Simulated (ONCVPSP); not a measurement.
## Pu (Z = 94): excitation energies, all-electron against ONCV

```json
{
 "Element": "Pu (Z = 94)",
 "Generator": "ONCVPSP 4.0.1",
 "Type": "optimised norm-conserving Vanderbilt (ONCV)",
 "Functional": "PBE",
 "Relativity": "scalar-relativistic",
 "Frozen core": "[Xe] 4f14 5d10",
 "Valence charge": "16",
 "Reference configuration": "5f6 6s2 6p6 7s2",
 "Partial waves": "6s+7s: rc 2.70 bohr, ncon 5, nbas 8, qcut 4.5 1/bohr, 2 projectors; 6p: rc 2.90 bohr, ncon 4, nbas 7, qcut 5.4 1/bohr, 3 projectors, debl 1.6 Ha; d scattering state at 0.05 Ha: rc 3.10 bohr, ncon 4, nbas 7, qcut 3.3 1/bohr, 2 projectors, debl 1 Ha; 5f: rc 1.40 bohr, ncon 4, nbas 9, qcut 12.4 1/bohr, local",
 "Local potential": "the f channel",
 "Core correction": "none"
}
```

Energies are relative to the spin-unpolarised reference configuration 5f6 6s2 6p6 7s2; without spin polarisation the order of configurations can differ from experiment. Not all tests gave a result: 1 of 4 tests not solved or not reliable.

```tsv
valence configuration	charge	ΔE all-electron (eV)	error AE − PS (meV)
5f6 6s2 6p6 7s1	+1	6.329	-3.6
5f6 6s2 6p6 7s0	+2	18.049	-7.9
5f6 6s2 6p6 7s0 7p2	0	6.226	-2.3
```

Note: ghosts flagged at negative energy: s at -209.1 eV; GHOST(+) flagged for p at 4.1 eV, d at 54.0 eV. A true bound ghost makes a file unfit for plane-wave use.

Run time: the ONCVPSP run behind this took 11 s of wall time on one thread (processor not recorded).
